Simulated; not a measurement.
Results of a calculation; reference values are marked as such.
All-electron atom: Cf52+ in [Kr] 4d10. Code: a radial shooting solver on a logarithmic mesh with Libxc functionals. Model: Dirac Kohn-Sham, relativistic LDA (MacDonald-Vosko exchange, VWN5 correlation), spin-unpolarised, spherical densities, finite nucleus; Fermi nuclear charge, rms radius 5.84 fm (estimated from 0.836 A^(1/3) + 0.57 fm).

Normalised radial functions P(r) = r R(r) (large component), r in bohr:

r	3d5/2	4d3/2
0.0006522	0.0000	0.0001
0.0008291	0.0000	0.0002
0.001054	0.0001	0.0003
0.001329	0.0002	0.0005
0.00169	0.0003	0.0008
0.002148	0.0007	0.0014
0.002731	0.0013	0.0023
0.003472	0.0026	0.0040
0.004413	0.0052	0.0069
0.005566	0.0098	0.0117
0.007075	0.0188	0.0205
0.008995	0.0356	0.0357
0.01143	0.0665	0.0620
0.01454	0.1216	0.1065
0.01848	0.2169	0.1795
0.0233	0.3683	0.2899
0.02963	0.6130	0.4590
0.03766	0.9717	0.6904
0.04788	1.4500	0.9687
0.06086	2.0074	1.2340
0.07737	2.5326	1.3648
0.09836	2.8493	1.1931
0.124	2.7929	0.6126
0.1577	2.3064	-0.3785
0.2005	1.5362	-1.4470
0.2548	0.7833	-2.0855
0.324	0.2863	-1.9688
0.4118	0.0690	-1.2806
0.5194	0.0106	-0.5731
0.6603	0.0008	-0.1543
0.8394	0.0000	-0.0228

3d5/2: eigenvalue -6731.6 eV, 0 radial nodes, <r> = 0.129 bohr, 90 % of the charge inside 0.198 bohr. 4d3/2: eigenvalue -3223.1 eV, 1 radial node at r = 0.145 bohr, <r> = 0.286 bohr, 90 % of the charge inside 0.418 bohr.

The calculation behind this needed 0.1 s on one thread (processor not recorded).
